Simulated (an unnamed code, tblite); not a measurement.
Cost and result up the ladder for Ni(3-Meacac)2 (C₁₂H₁₈NiO₄) (35 atoms). Charge 0, multiplicity 3. Geometry: PBE-D4/def2-SVP.

```xyz
35

Ni    0.048    0.023   -0.007
O     1.080    0.622    1.479
C     0.722    1.394    2.441
C     1.813    1.659    3.463
C    -0.569    1.978    2.584
C    -0.890    2.876    3.758
C    -1.592    1.738    1.619
C    -2.949    2.387    1.801
O    -1.483    1.000    0.575
H     2.047    2.740    3.541
H     1.516    1.314    4.475
H     2.723    1.116    3.153
H    -1.751    2.499    4.352
H    -1.159    3.907    3.439
H    -0.041    2.971    4.457
H    -3.603    2.101    0.959
H    -2.864    3.492    1.842
H    -3.421    2.070    2.755
O     0.646    0.294   -1.796
C     0.812   -0.579   -2.723
C     1.297    0.000   -4.041
C     0.576   -1.977   -2.583
C     0.805   -2.924   -3.741
C     0.121   -2.522   -1.346
C    -0.113   -4.015   -1.237
O    -0.122   -1.858   -0.276
H     2.276   -0.428   -4.339
H     0.583   -0.206   -4.864
H     1.405    1.093   -3.924
H    -0.122   -3.467   -4.029
H     1.562   -3.701   -3.505
H     1.159   -2.400   -4.646
H    -0.461   -4.253   -0.216
H     0.816   -4.584   -1.449
H    -0.870   -4.359   -1.972
```

The unnamed code on 2 threads of AMD EPYC 7R13 on a shared host and a share (18 GiB) of an NVIDIA H100 80GB HBM3; xTB runs through tblite. Times are rough, summed over both states, and most runs start from the orbitals of an earlier one. No level here is sound enough to serve as a yardstick. The other state is a singlet at its own geometry.

The 6-31G sets use Cartesian d functions. The xTB rows come from tblite. B3LYP takes the VWN-RPA correlation. Correlated methods freeze 21 core orbitals; core or outer-core shells of Ni are correlated, in sets that lack core-valence functions. The rows differ in basis, and correlated rows in double-zeta sets carry the largest basis error. Single mean-field runs in def2-TZVP are fitted with def2-universal-jkfit.

Run but left out: HF/6-31G (singlet: restricted singlet, unstable in another Hartree–Fock run and untested here); HF/def2-SVP, PBE-QIDH/def2-TZVP, MP2/def2-SVP (singlet: restricted singlet, unstable towards broken spin symmetry).

Correlated methods converge slowly with the basis, most of all in double-zeta sets.

xTB has no spin-polarisation term.

```tsv
level	functions	wall time	singlet − triplet (eV)	remarks
GFN2-xTB	91	–	-1.25	–
GFN1-xTB	109	–	-1.02	–
B3LYP-D4/6-31G	209	9.8 s	0.13	restricted SCF unstable in HF (singlet)
PBE-D4/def2-TZVP (with forces)	649	9.8 s	-0.69	restricted SCF unstable in HF (singlet)
RPA@PBE/def2-SVP	345	12 s	-0.19	restricted SCF unstable in HF (singlet)
r2SCAN-D4/def2-TZVP	649	14 s	-0.42	restricted SCF unstable in HF (singlet)
r2SCAN0-D4/def2-TZVP	649	17 s	0.23	restricted SCF unstable in HF (singlet)
PBE0-D4/def2-TZVP (with forces)	649	18 s	-0.09	restricted SCF unstable in HF (singlet)
ωB97M-V/def2-TZVP	649	26 s	-0.14	restricted SCF unstable in HF (singlet)
```
